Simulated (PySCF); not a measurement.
# Static response to an electric field

C6H6O2.
Geometry (PBE0-D3(BJ)/def2-SVP, Å), atoms numbered from 1 in this order:
```xyz
14
C6H6O2 angstrom
C     -2.094   -0.243   -0.486
C     -1.163    0.726    0.197
O     -1.562    1.746    0.715
C      0.274    0.376    0.208
C      0.959   -0.758   -0.350
C      2.273   -0.582   -0.050
O      2.448    0.565    0.647
C      1.249    1.137    0.799
H     -2.024   -1.239   -0.020
H     -1.818   -0.360   -1.546
H     -3.124    0.129   -0.412
H      0.528   -1.590   -0.902
H      3.171   -1.160   -0.253
H      1.206    2.078    1.342
```

Level: B3LYP/def2-SVPD (PySCF), static field, nuclei fixed, core orbitals frozen in the response. The polarisability tensor in these axes (au):

```
x   95.22 -6.10  3.40
y   -6.10 73.48 13.45
z    3.40 13.45 56.92
```

Question: Diagonalise the tensor; give its mean and Δα, where Δα² is half the sum of the squared differences of the eigenvalues.

Answer: Principal values 48.64, 80.16 and 96.82 au; mean 75.21 au = 11.14 Å³ = 12.40 × 10⁻⁴⁰ C²·m²/J; Δα = 42.38 au (56 % of the mean).

Question: What is the dipole moment, and where does it point?

Answer: (1.22, -2.71, -1.36) D, 3.27 D in size, pointing from the negative to the positive side. Measured along this direction, the outermost atoms are O3 at the negative end and H13 at the positive end.

Question: Estimate the molar refractivity from the static electronic polarisability.

Answer: Lorentz–Lorenz: R = (4π/3)N_A α = 2.5225 cm³/(mol·Å³) × 11.14 Å³ = 28.1 cm³/mol, in the limit of long wavelengths.

Question: How large is μ²/3kT at 350 K beside α?

Answer: In Gaussian units μ²/3kT = 73.77 Å³ against 11.14 Å³, a ratio of 6.62; the Debye molar polarisation (4π/3)N_A(α + μ²/3kT) is 214.2 cm³/mol, leaving out the vibrational part.

Question: In TDDFT the mean static polarisability is Σ f/ω² over all singlet excitations (ω in hartree). How much of it do the 10 lowest give? Their energies (eV) and oscillator strengths: 3.98, 0.0001; 4.87, 0.0539; 5.99, 0.0717; 6.04, 0.0007; 6.41, 0.0031; 6.44, 0.3665; 6.71, 0.0175; 7.04, 0.0020; 7.35, 0.0195; 7.43, 0.0350.

Answer: They add up to 10.85 au, 14.4 % of the 75.21 au; the largest single term is 6.55 au, from the state at 6.44 eV. Terms in order: 0.01, 1.69, 1.48, 0.02, 0.06, 6.55, 0.29, 0.03, 0.27, 0.47 au. Higher excitations give the rest. The strengths listed sum to 0.570.

Isolated species at its PBE0-D3(BJ)/def2-SVP geometry (one conformer only).

Run time: the TDDFT B3LYP/def2-SVPD run behind this (14 atoms in its input) needed 3.2 min of wall time on one thread (processor not recorded).
